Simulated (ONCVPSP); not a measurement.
**aluminium (Al) ONCV: all-electron and pseudo phase curves**

* Element: Al
* Generator: ONCVPSP 4.0.1
* Type: optimised norm-conserving Vanderbilt (ONCV)
* Functional: PBE
* Relativity: scalar-relativistic
* Frozen core: [Ne]
* Valence charge: 3
* Reference configuration: 3s2 3p0.75 (charge +0.25)
* Partial waves: 3s: rc 2.25 bohr, ncon 4, nbas 8, qcut 3.3 1/bohr, 2 projectors, debl 0.6 Ha; 3p: rc 1.80 bohr, ncon 4, nbas 7, qcut 4.5 1/bohr, 2 projectors, debl 1 Ha; d scattering state at 0.39 Ha: rc 2.20 bohr, ncon 4, nbas 7, qcut 4.9 1/bohr, 1 projector
* Local potential: polynomial inside 1.35 bohr (lpopt 5, dvloc0 2 Ha)
* Core correction: none

The phase is arctan(r·R′/R) of the radial function R(r), unwrapped; energies in Ha, scanned from -2 to 5 Ha. A pole is an energy at which the radial function vanishes at the test radius. The pseudo phase is shifted by a multiple of π to meet the all-electron one at the reference energy, and phase errors are pseudo minus all-electron; the curves can meet again beyond the range given. Levels narrower than the energy grid can be missing from the lists of poles.

Q: For each channel, where are the poles, and over which energies does the pseudopotential scatter like the atom?

A:

```json
{"channel": "s", "radius (bohr)": "2.28", "reference energy (Ha)": "-0.34", "poles, all-electron": "0.75", "poles, pseudo": "0.75, 3.97", "unbroken range about the reference energy with phases within 0.05 rad": "below 2.1", "phase error 1 Ha above the reference energy (rad)": "-0.000"}
{"channel": "p", "radius (bohr)": "1.83", "reference energy (Ha)": "-0.15", "poles, all-electron": "2.50", "poles, pseudo": "2.39", "unbroken range about the reference energy with phases within 0.05 rad": "below 3.0", "phase error 1 Ha above the reference energy (rad)": "+0.000"}
{"channel": "d", "radius (bohr)": "2.24", "reference energy (Ha)": "0.39", "poles, all-electron": "1.53", "poles, pseudo": "1.57", "unbroken range about the reference energy with phases within 0.05 rad": "below 2.2", "phase error 1 Ha above the reference energy (rad)": "+0.007"}
```

Phases in the p channel:

```json
{"E (Ha)": "-1.98", "all-electron": "1.205", "pseudo": "1.173"}
{"E (Ha)": "-1.62", "all-electron": "1.125", "pseudo": "1.108"}
{"E (Ha)": "-1.26", "all-electron": "1.019", "pseudo": "1.009"}
{"E (Ha)": "-0.90", "all-electron": "0.850", "pseudo": "0.845"}
{"E (Ha)": "-0.54", "all-electron": "0.546", "pseudo": "0.544"}
{"E (Ha)": "-0.18", "all-electron": "0.002", "pseudo": "0.002"}
{"E (Ha)": "0.18", "all-electron": "-0.622", "pseudo": "-0.622"}
{"E (Ha)": "0.54", "all-electron": "-1.016", "pseudo": "-1.016"}
{"E (Ha)": "0.90", "all-electron": "-1.228", "pseudo": "-1.228"}
{"E (Ha)": "1.26", "all-electron": "-1.353", "pseudo": "-1.354"}
{"E (Ha)": "1.62", "all-electron": "-1.437", "pseudo": "-1.440"}
{"E (Ha)": "1.98", "all-electron": "-1.499", "pseudo": "-1.506"}
{"E (Ha)": "2.34", "all-electron": "-1.550", "pseudo": "-1.563"}
{"E (Ha)": "2.70", "all-electron": "-1.595", "pseudo": "-1.623"}
{"E (Ha)": "3.06", "all-electron": "-1.639", "pseudo": "-1.697"}
{"E (Ha)": "3.42", "all-electron": "-1.685", "pseudo": "-1.818"}
{"E (Ha)": "3.78", "all-electron": "-1.741", "pseudo": "-2.116"}
{"E (Ha)": "4.14", "all-electron": "-1.816", "pseudo": "-3.259"}
{"E (Ha)": "4.50", "all-electron": "-1.933", "pseudo": "-4.180"}
{"E (Ha)": "4.86", "all-electron": "-2.157", "pseudo": "-4.415"}
```

The ONCVPSP run behind this needed 3.1 s of wall time on one thread (processor not recorded).
